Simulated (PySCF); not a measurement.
In2(mu-F)2(Me)4 (C4H12F2In2), SMILES [CH3][In]([CH3])[F].[CH3][In]([CH3])[F] (of the two monomers; the molecule is their bridged dimer), neutral, multiplicity 1. Atoms are numbered in the order given.

```xyz
20

In     1.6927     0.0429    -0.0006
In    -1.6928    -0.0429     0.0006
F     -0.0340     1.3377    -0.0241
C      2.2781     0.0584     2.0582
H      2.1288    -0.9466     2.4786
H      1.6253     0.7660     2.5892
H      3.3262     0.3560     2.1981
C      2.3265     0.0547    -2.0449
H      1.8875    -0.8202    -2.5458
H      3.4192     0.0239    -2.1514
H      1.9406     0.9668    -2.5225
F      0.0339    -1.3379    -0.0073
C     -2.2769    -0.0327     2.0598
H     -3.3303    -0.3093     2.2030
H     -2.1081     0.9727     2.4719
H     -1.6369    -0.7482     2.5959
C     -2.3273    -0.0805    -2.0431
H     -1.9450    -1.0004    -2.5084
H     -1.8853     0.7858    -2.5559
H     -3.4200    -0.0471    -2.1497
```
Charge 0, spin multiplicity 1.

Geometry: PBE0-D3(BJ)/def2-SVP. The isomer is the one that the SMILES or the coordinates give; other isomers of the formula were not compared. The def2 effective core potentials stand for the cores of In; spin–orbit coupling is left out.

Method: PBE/def2-SVP (PySCF).

ESP charges are fitted to the potential on shells at 1.4 to 2.0 van der Waals radii. Atomic charges (e):

```json
[
 {"atom": "In1", "Löwdin": "0.47", "ESP fit": "0.82", "Mulliken": "0.54"},
 {"atom": "In2", "Löwdin": "0.47", "ESP fit": "0.82", "Mulliken": "0.54"},
 {"atom": "F3", "Löwdin": "-0.23", "ESP fit": "-0.42", "Mulliken": "-0.38"},
 {"atom": "C4", "Löwdin": "-0.25", "ESP fit": "-0.68", "Mulliken": "-0.27"},
 {"atom": "H5", "Löwdin": "0.05", "ESP fit": "0.16", "Mulliken": "0.06"},
 {"atom": "H6", "Löwdin": "0.05", "ESP fit": "0.17", "Mulliken": "0.07"},
 {"atom": "H7", "Löwdin": "0.04", "ESP fit": "0.14", "Mulliken": "0.06"},
 {"atom": "C8", "Löwdin": "-0.26", "ESP fit": "-0.67", "Mulliken": "-0.27"},
 {"atom": "H9", "Löwdin": "0.05", "ESP fit": "0.17", "Mulliken": "0.07"},
 {"atom": "H10", "Löwdin": "0.04", "ESP fit": "0.14", "Mulliken": "0.06"},
 {"atom": "H11", "Löwdin": "0.05", "ESP fit": "0.16", "Mulliken": "0.07"},
 {"atom": "F12", "Löwdin": "-0.23", "ESP fit": "-0.42", "Mulliken": "-0.38"},
 {"atom": "C13", "Löwdin": "-0.25", "ESP fit": "-0.67", "Mulliken": "-0.27"},
 {"atom": "H14", "Löwdin": "0.04", "ESP fit": "0.14", "Mulliken": "0.06"},
 {"atom": "H15", "Löwdin": "0.05", "ESP fit": "0.16", "Mulliken": "0.06"},
 {"atom": "H16", "Löwdin": "0.05", "ESP fit": "0.17", "Mulliken": "0.07"},
 {"atom": "C17", "Löwdin": "-0.26", "ESP fit": "-0.67", "Mulliken": "-0.27"},
 {"atom": "H18", "Löwdin": "0.05", "ESP fit": "0.16", "Mulliken": "0.07"},
 {"atom": "H19", "Löwdin": "0.05", "ESP fit": "0.17", "Mulliken": "0.07"},
 {"atom": "H20", "Löwdin": "0.04", "ESP fit": "0.14", "Mulliken": "0.06"}
]
```
